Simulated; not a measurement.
mer-ScBr3(THF)3 (C₁₂H₂₄Br₃O₃Sc). Total charge 0; singlet. Geometry r2SCAN-D4/def2-SVP, basis def2-TZVP.

```csv
atom,x (Å),y (Å),z (Å)
Br1,2.222,-0.133,-1.560
Br2,-1.150,-1.057,2.220
Br3,2.253,-2.519,1.387
C4,-1.484,1.721,0.351
C5,-1.970,2.748,-0.657
C6,-2.168,1.885,-1.903
C7,-0.945,0.984,-1.850
C8,-1.754,-2.529,-0.822
C9,-1.946,-3.507,-1.969
C10,-0.592,-4.217,-2.003
C11,0.374,-3.067,-1.781
C12,2.172,2.057,1.085
C13,2.498,2.876,2.322
C14,2.779,1.782,3.354
C15,1.691,0.769,3.047
O16,-0.699,0.782,-0.433
O17,-0.349,-2.158,-0.893
O18,1.501,0.873,1.601
Sc19,0.700,-0.780,0.431
H20,-0.837,2.118,1.147
H21,-2.308,1.166,0.828
H22,-2.886,3.258,-0.321
H23,-1.198,3.515,-0.842
H24,-3.096,1.294,-1.815
H25,-2.218,2.462,-2.839
H26,-1.077,-0.004,-2.315
H27,-0.049,1.451,-2.290
H28,-2.349,-1.606,-0.890
H29,-1.935,-2.986,0.165
H30,-2.796,-4.184,-1.794
H31,-2.124,-2.969,-2.917
H32,-0.518,-4.944,-1.177
H33,-0.395,-4.747,-2.947
H34,1.315,-3.340,-1.281
H35,0.607,-2.512,-2.706
H36,1.492,2.543,0.369
H37,3.071,1.729,0.539
H38,3.349,3.554,2.154
H39,1.630,3.483,2.631
H40,3.775,1.339,3.183
H41,2.734,2.136,4.395
H42,1.952,-0.276,3.271
H43,0.727,1.008,3.526
```

```csv
run,HOMO (eV),LUMO (eV)
A,-5.29,-1.81
B,-6.46,-0.75
C,-5.58,-1.69
D,-8.59,1.32
```

Single mean-field runs in def2-TZVP are fitted with def2-universal-jkfit.

Question: The runs used PBE, PBE0, r2SCAN, ωB97M-V. Estimate which is which.

Answer: A PBE (0 % exact exchange); B PBE0 (25 % exact exchange); C r2SCAN (0 % exact exchange); D ωB97M-V (range-separated). Exact exchange lowers occupied and raises empty levels; among semilocal functionals meta-GGAs tend to open the gap a little, and such runs are hard to tell apart. The gap grows from 3.49 eV (PBE) to 9.91 eV (ωB97M-V).

Timing: 4 timed runs behind this (inputs of 43 atoms) took 4.4 to 8.1 s of wall time each, on one NVIDIA H100 GPU, with 4 threads of AMD EPYC 7R13. Among them: r2SCAN-D4/def2-TZVP single point, 4.4 s; wB97M-V/def2-TZVP single point, 8.1 s. Launch command: `dft run in.yaml --threads 4 --pin off --events-out ev --progress --plain --max-ram 46080MiB --backend cuda --devices 0, --max-vram 37GiB`. Each time covers all that its run computed. The hosts and some GPUs were shared, so the times are rough. The program was a development build.
